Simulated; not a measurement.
Results of a calculation; reference values are marked as such.
All-electron atom: Lv in [Rn] 5f14 6d10 7s2 7p4 (a chosen configuration; the ground configuration is not known). Code: a radial shooting solver on a logarithmic mesh with Libxc functionals. Model: scalar-relativistic Kohn-Sham, PBE, spin-unpolarised, spherical densities, finite nucleus; Fermi nuclear charge, rms radius 6.12 fm (estimated from 0.836 A^(1/3) + 0.57 fm).

Normalised radial functions P(r) = r R(r), r in bohr:

r               7s       7p
0.0004332   0.0501   0.0007
0.0005966   0.0585   0.0011
0.0008216   0.0674   0.0018
0.001131    0.0761   0.0028
0.001558    0.0837   0.0045
0.002146    0.0886   0.0072
0.002932    0.0886   0.0113
0.004037    0.0806   0.0176
0.00556     0.0609   0.0267
0.007656    0.0265   0.0394
0.01054    -0.0223   0.0550
0.01452    -0.0774   0.0708
0.02       -0.1181   0.0795
0.02754    -0.1120   0.0687
0.03792    -0.0331   0.0260
0.05222     0.0961  -0.0450
0.07135     0.1705  -0.1020
0.09825     0.0694  -0.0778
0.1353     -0.1601   0.0486
0.1863     -0.2017   0.1443
0.2566      0.1090   0.0336
0.3534      0.3102  -0.1751
0.4866     -0.0559  -0.1251
0.6702     -0.4543   0.1859
0.9229     -0.1403   0.2934
1.271       0.5615  -0.0227
1.75        0.8596  -0.4555
2.391       0.6379  -0.6493
3.293       0.2798  -0.5593
4.535       0.0713  -0.3297
6.245       0.0094  -0.1332
8.6         0.0005  -0.0338

7s: eigenvalue -21.480 eV, 6 radial nodes at r = 0.00920, 0.0414, 0.109, 0.234, 0.471, 0.985 bohr, <r> = 1.96 bohr, 90 % of the charge inside 2.81 bohr. 7p: eigenvalue -5.201 eV, 5 radial nodes at r = 0.0430, 0.122, 0.269, 0.559, 1.25 bohr, <r> = 3.04 bohr, 90 % of the charge inside 4.56 bohr.

The run behind this took 0.27 s on one thread (processor not recorded).
